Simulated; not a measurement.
Results of a calculation; reference values are marked as such.
All-electron atom: Pa33+ in [Kr] 4d10 4f10 5f2 (not the ground configuration).

Level of theory: scalar-relativistic Kohn-Sham, PBE, spin-unpolarised, spherical densities, point nucleus (a radial shooting solver on a logarithmic mesh with Libxc functionals).

Energy parts (eV):
| part | energy |
|---|---|
| total | -724608.98 |
| kinetic | 851773.93 |
| electron-nucleus | -1768431.82 |
| Hartree | 203415.71 |
| exchange-correlation | -11366.79 |

Orbitals (lengths in bohr, moments of r in powers of bohr; r(90%) holds 90 % of the orbital's charge):
orbital,occ.,eigenvalue (eV),r(90%),<r^4>,<1/r>,<r>
1s,2,-114183.0,0.0256,2.068e-07,120.7,0.01386
2s,2,-22164.30,0.0909,0.00002845,28.42,0.05820
2p,6,-18656.41,0.0885,0.00002569,23.82,0.05410
3s,2,-6385.601,0.220,0.0009960,10.50,0.1499
3p,6,-5408.053,0.230,0.001176,9.209,0.1538
3d,10,-4553.060,0.216,0.0009016,8.556,0.1397
4s,2,-2369.066,0.455,0.01858,4.682,0.3190
4p,6,-2039.985,0.489,0.02463,4.161,0.3402
4d,10,-1710.042,0.510,0.02860,3.807,0.3474
4f,10,-1368.363,0.504,0.02663,3.517,0.3324
5s,0,-1173.565,0.833,0.2150,2.402,0.5988
5p,0,-1046.702,0.897,0.2882,2.178,0.6426
5f,2,-772.4344,1.02,0.4688,1.821,0.7115

The highest occupied level is 5f at -772.43 eV. The configuration is held as typed, so some empty levels lie below it. The density falls to 0.001 e/bohr^3 at r = 1.53 bohr. Summed over all electrons, <r^2> = 5.292 bohr^2, which gives a Langevin (diamagnetic) susceptibility term of -4.19 x 10^-6 cm^3/mol.

Run time: the run behind this took 0.19 s of wall time on one thread (processor not recorded).
